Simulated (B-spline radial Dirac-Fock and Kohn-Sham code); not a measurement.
Calculated with a radial B-spline solver, using Dirac-Fock ΔSCF + Breit + QED. Free neutral atoms.

Question: Order these X-ray lines by photon energy, lowest first.
A. Mo Kα1
B. Mo Kβ3
C. Th Lγ4
D. Cf Lγ6
E. Ac Lγ4
F. Te Kα2

Answer: A (17477.8 eV), B (19585.5 eV), E (19676.5 eV), C (20288.2 eV), D (24966.6 eV), F (27199.3 eV).
